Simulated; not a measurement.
A set of 12 reactions (β-hydride elimination), with CCSD(T)/CBS values in kJ/mol:

```tsv
reaction	ΔE
`CO[SiH](N)F` → `N[SiH2]F` + `C=O`	222.3
`CCBS` → `BS` + `C=C`	144.9
`C[O][AlH][F]` → `[F][AlH2]` + `C=O`	247.7
`C[O][Ga]([O]C)[O]C` → `C[O][GaH][O]C` + `C=O`	150.4
`CCO[Si](O)(O)O` → `O[SiH](O)O` + `CC=O`	205.5
`C[CH2][SbH2]` → `[SbH3]` + `C=C`	122.4
`C[O][GeH]([SH])[O]C` → `C[O][GeH2][SH]` + `C=O`	150.5
`CC[SiH](Cl)Cl` → `Cl[SiH2]Cl` + `C=C`	154.1
`CO[SiH](O)O` → `O[SiH2]O` + `C=O`	227.9
`C[CH](C)[Al]([OH])[N](C)C` → `C[CH](C)[AlH][OH]` + `C=NC`	197.2
`C[CH](C)[Ga]([CH3])[Cl]` → `[CH3][GaH][Cl]` + `C=CC`	123.8
`C[CH2][In]([OH])[OH]` → `[OH][InH][OH]` + `C=C`	124.9
```

Calculated with an electronic-structure code (gas phase, PBE0-D4/def2-TZVP geometries, no zero-point term in ΔE). CCSD(T)/CBS is the MP2 limit (def2-TZVPP, def2-QZVPP) plus CCSD(T) − MP2 in def2-TZVPP, frozen cores. Small cases extrapolate CCSD(T) itself. Functionals use def2-TZVPP. B3LYP here is the variant with VWN-RPA as its local correlation; programs differ in this. def2 core potentials past Kr. For Ga, Ge, In, Sb outer-core shells are correlated without core-valence functions, which leaves a few kJ/mol of doubt a bond. Scalar relativity is left out up to krypton. Each species was taken in one conformer, which may not be the lowest.

Q: Give the mean, mean absolute and largest difference (level minus CCSD(T)/CBS, kJ/mol) for: PBE-D4, r2SCAN-D4, PBE0-D4, ωB97X-V, B2PLYP, B3LYP, HF/def2-TZVPP, MP2/def2-TZVPP, SCS-MP2/def2-TZVPP, CCSD/def2-TZVPP, CCSD(T)/def2-TZVPP, MP2/def2-QZVPP, SCS-MP2/def2-QZVPP, HF/CBS(def2). (Best estimate.)

A: the program gave:
| level | mean | mean absolute | largest |
| --- | --- | --- | --- |
| PBE-D4 | -3.5 | 7.9 | -17.3 |
| r2SCAN-D4 | 4.3 | 4.8 | 11.2 |
| PBE0-D4 | 8.4 | 8.4 | 19.7 |
| ωB97X-V | 2.9 | 3.0 | 11.7 |
| B2PLYP | -12.8 | 12.8 | -19.6 |
| B3LYP | -24.4 | 24.4 | -35.7 |
| HF/def2-TZVPP | -29.8 | 29.8 | -50.1 |
| MP2/def2-TZVPP | 7.1 | 7.1 | 11.9 |
| SCS-MP2/def2-TZVPP | -5.9 | 5.9 | -10.6 |
| CCSD/def2-TZVPP | -5.1 | 5.1 | -8.3 |
| CCSD(T)/def2-TZVPP | -4.5 | 4.5 | -6.8 |
| MP2/def2-QZVPP | 9.6 | 9.6 | 14.6 |
| SCS-MP2/def2-QZVPP | -3.6 | 3.8 | -7.1 |
| HF/CBS(def2) | -30.0 | 30.0 | -52.0 |

The largest T1 diagnostic in the set is 0.017, for `[OH][InH][OH]` (customary mark 0.02).

CCSD(T)/CBS is a level of theory with its own doubt, and the functionals carry their triple-zeta basis error, so these figures describe this set and don't rank the functionals.

Wall times of runs on species here (4 to 22 atoms): PBE-D4/def2-TZVPP single point (29 runs), 0.4 to 11 s each on 2 to 4 threads, plus one NVIDIA H100 GPU for 5 of the runs; wB97X-V/def2-TZVPP single point (29 runs), 0.85 to 36 s each on 2 to 4 threads, plus one NVIDIA H100 GPU for 5 of the runs; MP2/def2-QZVPP single point (21 runs), 3.1 to 41 s each on 2 to 4 threads, plus one NVIDIA H100 GPU for 7 of the runs; PBE0-D4/def2-TZVP vibrational analysis (24 runs), 3 s to 4.3 min each on 2 to 4 threads, plus one NVIDIA H100 GPU for 2 of the runs. They ran on various AMD EPYC and Arm Neoverse processors (where recorded). Some hosts and some GPUs were shared with other jobs. The program was a development build.
